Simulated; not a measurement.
S VIII, configuration [He] 2s2 2p5. All-electron calculation, scalar-relativistic Kohn-Sham, PW91, spin-polarised, spherical densities, point nucleus; open shells are filled with parallel spins first. Program: a radial shooting solver on a logarithmic mesh with Libxc functionals.

Unscreened Slater integrals over Kohn-Sham orbitals (eV). They are taken over the spin-up orbitals. Empty in this configuration: 3s.

integral    value
F0(2p,2p)  59.505
F2(2p,2p)  27.815
F0(2p,2s)  55.785
G1(2p,2s)  32.858
F0(2p,1s)  82.473
G1(2p,1s)  12.516
F0(2p,3s)  25.648
G1(2p,3s)  2.4942
F0(2s,2s)  53.331
F0(2s,1s)  75.079
G0(2s,1s)  6.4782
F0(2s,3s)  25.281
G0(2s,3s)  1.9748
F0(1s,1s)  264.50
F0(1s,3s)  28.901
G0(1s,3s)  1.1510
F0(3s,3s)  19.563

Derived for the open shells (J is the average intra-shell exchange parameter used in DFT+U). 2p: J = F2/5 = 5.563 eV.

Run time: the run behind this took 0.09 s (wall time) on one thread (processor not recorded).
